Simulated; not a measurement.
A structure relaxed at r2SCAN-D4/def2-SVP, charge 0, singlet:

```xyz
31

Si    0.9056   -0.3819    0.3936
C     1.7448    0.0958    1.9909
H     2.2692   -0.7769    2.4134
H     1.0103    0.4344    2.7393
H     2.4900    0.8959    1.8511
C     2.1443   -0.9177   -0.8980
H     2.6556   -1.8432   -0.5864
H     2.9139   -0.1480   -1.0730
H     1.6444   -1.1180   -1.8591
O    -0.0442    0.8639   -0.1959
C     0.0857    2.2612    0.0289
C    -1.2461    2.9075   -0.3125
C     1.2334    2.8283   -0.7971
H     0.3007    2.4402    1.1038
H    -1.4838    2.7379   -1.3750
H    -1.2204    3.9924   -0.1259
H    -2.0510    2.4649    0.2931
H     2.1933    2.3687   -0.5111
H     1.0624    2.6248   -1.8666
H     1.3252    3.9170   -0.6570
O    -0.1314   -1.6392    0.7278
C    -1.4504   -1.8339    0.2235
C    -2.0348   -3.0351    0.9461
C    -1.4352   -2.0115   -1.2894
H    -2.0550   -0.9355    0.4618
H    -1.4434   -3.9367    0.7184
H    -3.0778   -3.2113    0.6401
H    -2.0086   -2.8757    2.0344
H    -1.0542   -1.1022   -1.7803
H    -0.7923   -2.8633   -1.5665
H    -2.4504   -2.2027   -1.6723
```

(1) Give its formula, name or SMILES.

(2) Summarise the bond lengths by kind (pairs closer than 1.2 times the sum of covalent radii, bridged metal pairs left out).

Answers

(1) SiMe2(OiPr)2 (C₈H₂₀O₂Si).

(2) 4 × C–C 1.52 Å; 2 × C–Si 1.87 Å; 2 × O–Si 1.66 to 1.67 Å; 2 × C–O 1.42 to 1.43 Å; 20 × C–H 1.10 to 1.11 Å.

Run time: the r2SCAN-D4/def2-SVP relaxation behind this (31 atoms in its input) took 36 s of wall time on one NVIDIA H100 GPU, with 2 threads of AMD EPYC 7R13. Command: `dft run in.yaml --threads 2 --pin off --events-out ev --progress --plain --max-ram 32768MiB --backend cuda --devices 0, --max-vram 18GiB`. The host and GPU were shared, and the program was a development build.
